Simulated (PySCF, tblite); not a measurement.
Isomers of C4H7NO2Si, one GFN2-xTB conformer each. Single-point energies are computed at PBE0/pcSseg-1 (PySCF, gas phase, no added dispersion term), electronic only.

**Question.** Rank them by PBE0/pcSseg-1 energy, lowest first (kcal/mol).
A. `[CH2:1]=[N:2][C:3](=[CH2:4])[O:5][SiH2:6][CH:7]=[O:8]` with C1–N2–C3–C4 38°, N2–C3–O5–Si6 4°, C3–O5–Si6–C7 -26°, O5–Si6–C7–O8 126°
B. `[H]/[N:8]=[C:7]1\[C:2](=[CH2:1])[O:3][SiH2:4][O:5][CH2:6]1` with C1–C2–O3–Si4 169°, C2–O3–Si4–O5 15°, O3–Si4–O5–C6 14°, Si4–O5–C6–C7 -43°
C. `[O:1]=[C:2]([OH:3])[C:4]#[C:5][CH2:6][NH:7][SiH3:8]` with O1–C2–O3–H 0°, C5–C6–N7–Si8 -148°
D. `[CH3:1][c:2]1[n:3][o:4][cH:5][c:6]1[O:7][SiH3:8]` with C5–C6–O7–Si8 0°
E. `[O:1]=[CH:2][NH:3][Si@@H:4]1[CH:5]=[CH:6][CH2:7][O:8]1` with O1–C2–N3–Si4 4°, C2–N3–Si4–C5 -82°, N3–Si4–C5–C6 -116°, C5–C6–C7–O8 5°, C6–C7–O8–Si4 -11°, N3–Si4–O8–C7 132°

**Answer.** E (0.0), B (24.8), D (60.5), C (68.2), A (71.1).

As drawn, the lowest has an N–H bond and a C(=O)–N unit, which the highest lacks; the highest has a C=N bond, which the lowest lacks. GFN2-xTB itself gives, in the same order: 9.0, 0.0, 19.9, 59.6, 61.1. GFN2-xTB puts [H]/N=C1/CO[SiH2]OC1=C lowest instead; measured from each level's own lowest isomer, the values differ by up to 40.6 kcal/mol (Cc1nocc1O[SiH3]: 19.9 against 60.5).

**Question.** Which frontier levels, dipoles and rotational constants go with these structures?

**Answer.** 
| SMILES | HOMO (eV, PBE0/pcSseg-1) | LUMO (eV) | dipole (D) | A, B, C (MHz) |
| --- | --- | --- | --- | --- |
| O=CN[Si@@H]1C=CCO1 | -7.62 | -0.32 | 3.17 | 4461, 1152, 1000 |
| [H]/N=C1/CO[SiH2]OC1=C | -7.14 | -1.50 | 1.40 | 2812, 1747, 1131 |
| Cc1nocc1O[SiH3] | -7.05 | -0.19 | 3.48 | 3331, 1170, 879.4 |
| O=C(O)C#CCN[SiH3] | -7.22 | -1.21 | 2.11 | 6089, 514.5, 483.0 |
| C=NC(=C)O[SiH2]C=O | -6.34 | -1.95 | 2.50 | 2478, 1644, 1048 |

**Question.** What happens when harmonic zero-point energies from GFN2-xTB frequencies are added?

**Answer.** 
```
                SMILES  ZPE (kcal/mol)  electronic (kcal/mol)  with ZPE (kcal/mol)
    O=CN[Si@@H]1C=CCO1            67.3                    0.0                  0.0
[H]/N=C1/CO[SiH2]OC1=C            66.2                   24.8                 23.7
       Cc1nocc1O[SiH3]            64.2                   60.5                 57.4
     O=C(O)C#CCN[SiH3]            62.5                   68.2                 63.4
    C=NC(=C)O[SiH2]C=O            62.9                   71.1                 66.7
```

The zero-point energies span 4.8 kcal/mol. The order is unchanged.

Wall times with 15 atoms in the input: PBE0/pcSseg-1 NMR shielding in PySCF (5 runs), 20 to 80 s each. They ran on one thread of various Arm Neoverse and Intel Xeon processors. Each time covers all that its run computed. The hosts were shared with other jobs, which can slow a run.
